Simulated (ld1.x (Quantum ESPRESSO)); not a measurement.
## Building the TM potential for Bi (LDA (PZ), fully relativistic).

| Item | Value |
| --- | --- |
| Element | bismuth |
| Generator | ld1.x (Quantum ESPRESSO) 7.5 |
| Type | norm-conserving Troullier–Martins (Kleinman–Bylander form) |
| Functional | LDA (PZ) |
| Relativity | fully relativistic |
| Frozen core | [Kr] 4d10 4f14 5s2 |
| Valence charge | 21 |
| Reference configuration | 5p6 5d10 6s2 6p0 (charge +3) |
| Partial waves | 6s (bound): rc 1.40 bohr; 5p (bound): rc 1.00 bohr; 5d (bound): rc 1.60 bohr |
| Local potential | all-electron potential smoothed inside 1.55 bohr (lloc = -2) |
| Core correction | a·sin(br)/r model core, default radius (core density twice the valence density) |

Open shells are filled in proportion to 2j + 1 (rel_dist='average').

All-electron outer shells of the reference configuration (LDA (PZ), scalar-relativistic, ld1.x):

```tsv
shell	level (eV)	outermost node (bohr)	outermost maximum (bohr)
4f	-181.20	–	0.34
5p	-124.06	0.48	0.86
5d	-55.03	0.51	1.03
6s	-40.48	0.98	1.81
6p	-27.98	1.13	2.21
```

**Question.** Does the generator finish with these settings?

**Answer.** Yes, a potential is produced.

**Question.** Estimate the cutoffs (Ry, on a coarse ladder) from which the occupation-weighted sum of valence levels, in a spherical-Bessel basis at the reference potential, stays within 10 and 1 mRy of its value at 400 Ry.

**Answer.** 180 Ry and 300 Ry.

**Question.** Does the potential have ghost states?

**Answer.** Ghost state, extra bound levels that the all-electron valence spectrum of the same l lacks: s at -43.1 eV. A true bound ghost makes a file unfit for plane-wave use.

Its largest configuration-test error is -1208 meV (5p6 5d10 6s0 6p5), which is poor. 5 of 7 tests not solved or not reliable. Not counted: 5p6 5d10 6s2 6p3.3 (solver errors, printed error -4601 eV); 5p6 5d10 6s2 6p3 (solver errors, printed error -4600 eV); 5p6 5d10 6s1 6p3 (pseudo-atom not self-consistent, printed error +47.4 eV); 2 more.

Cost: the calculation behind this took 4.4 s of wall time on one thread (processor not recorded).
